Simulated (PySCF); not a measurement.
Electron correlation in At⁺ (astatine, charge +1)

[Xe] 4f14 5d10 6s1 6p4 7s1, high-spin 5P determinant (an excited configuration). Calculation: PySCF 2.14, in aug-cc-pwCVDZ-PP with ECP60MDF (6s5p4d1f, 48 functions); scalar relativity through the core potential. Frozen: 5s2 5p6 5d10; 6 electrons correlated.

```tsv
level	correlation energy (mhartree)
CCSD	-109.32
(T)	-18.23
CCSD(T)	-127.55
```

Diagnostics: T1 = 0.038, D1 = 0.1246, largest double amplitude 0.614.

Spin-orbit coupling is strong in this species (close to jj coupling), so the high-spin LS determinant is a model state, not a physical level. The outer electron is Rydberg-like, and this basis confines it to a smaller radius and binds it less than a complete one would. T1 exceeds 0.03, a sign that the reference determinant is poor. A double-excitation amplitude exceeds 0.15, a sign of near-degeneracy.

Cost of the coupled-cluster step: of the order of 3 core-seconds, for 6 correlated electrons.

Iterations:

```
CC2 = 0
CCSD nocc = (np.int64(5), np.int64(1)), nmo = (39, 39)
frozen orbitals [[0, 1, 2, 3, 4, 5, 6, 7, 8], [0, 1, 2, 3, 4, 5, 6, 7, 8]]
max_cycle = 100
direct = 0
conv_tol = 1e-08
conv_tol_normt = 1e-06
diis_space = 8
diis_start_cycle = 0
Init t2, MP2 energy = -0.0732523554868935
Init E_corr(UCCSD) = -0.0732523554873322
cycle = 1  E_corr(UCCSD) = -0.146229418831817  dE = -0.0729770633  norm(t1,t2) = 2.73915
cycle = 2  E_corr(UCCSD) = -0.470336632231061  dE = -0.324107213  norm(t1,t2) = 15.4315
cycle = 3  E_corr(UCCSD) = -0.215713129659796  dE = 0.254623503  norm(t1,t2) = 19.4119
cycle = 4  E_corr(UCCSD) = 0.0150111194254948  dE = 0.230724249  norm(t1,t2) = 39.842
cycle = 5  E_corr(UCCSD) = -0.105034128164153  dE = -0.120045248  norm(t1,t2) = 62.9933
cycle = 6  E_corr(UCCSD) = -0.0973790474311479  dE = 0.00765508073  norm(t1,t2) = 3.15442
cycle = 7  E_corr(UCCSD) = -0.101814512016179  dE = -0.00443546459  norm(t1,t2) = 0.0463721
cycle = 8  E_corr(UCCSD) = -0.102380123343239  dE = -0.000565611327  norm(t1,t2) = 0.224707
cycle = 9  E_corr(UCCSD) = -0.103010212510843  dE = -0.000630089168  norm(t1,t2) = 2.0894
cycle = 10  E_corr(UCCSD) = -0.105208634308637  dE = -0.0021984218  norm(t1,t2) = 3.2392
cycle = 11  E_corr(UCCSD) = -0.108322306277902  dE = -0.00311367197  norm(t1,t2) = 2.19381
cycle = 12  E_corr(UCCSD) = -0.109943651360383  dE = -0.00162134508  norm(t1,t2) = 0.48794
cycle = 13  E_corr(UCCSD) = -0.109124384121017  dE = 0.000819267239  norm(t1,t2) = 0.617352
cycle = 14  E_corr(UCCSD) = -0.109261334526831  dE = -0.000136950406  norm(t1,t2) = 0.00521739
cycle = 15  E_corr(UCCSD) = -0.109364927394657  dE = -0.000103592868  norm(t1,t2) = 0.00466033
cycle = 16  E_corr(UCCSD) = -0.109259226731506  dE = 0.000105700663  norm(t1,t2) = 0.00238227
cycle = 17  E_corr(UCCSD) = -0.109318956896573  dE = -5.97301651e-05  norm(t1,t2) = 0.00325596
cycle = 18  E_corr(UCCSD) = -0.109315411953108  dE = 3.54494346e-06  norm(t1,t2) = 0.000549018
cycle = 19  E_corr(UCCSD) = -0.109314302508034  dE = 1.10944507e-06  norm(t1,t2) = 0.000129861
cycle = 20  E_corr(UCCSD) = -0.109315005051161  dE = -7.02543127e-07  norm(t1,t2) = 3.92425e-05
cycle = 21  E_corr(UCCSD) = -0.109315236589902  dE = -2.3153874e-07  norm(t1,t2) = 1.25217e-05
cycle = 22  E_corr(UCCSD) = -0.109315339109082  dE = -1.02519181e-07  norm(t1,t2) = 4.82432e-06
cycle = 23  E_corr(UCCSD) = -0.10931529986251  dE = 3.9246572e-08  norm(t1,t2) = 1.12611e-06
cycle = 24  E_corr(UCCSD) = -0.109315275918937  dE = 2.39435735e-08  norm(t1,t2) = 6.70625e-07
cycle = 25  E_corr(UCCSD) = -0.109315228384282  dE = 4.75346549e-08  norm(t1,t2) = 5.21259e-07
cycle = 26  E_corr(UCCSD) = -0.109315214313783  dE = 1.40704994e-08  norm(t1,t2) = 1.6841e-07
cycle = 27  E_corr(UCCSD) = -0.109315211290503  dE = 3.02327945e-09  norm(t1,t2) = 1.5346e-07
UCCSD converged
E(UCCSD) = -260.3432798765973  E_corr = -0.1093152112905032
UCCSD(T) correction = -0.01823378265351
```

Spin-orbit coupling is strong in this species, so the high-spin LS determinant is a model state.
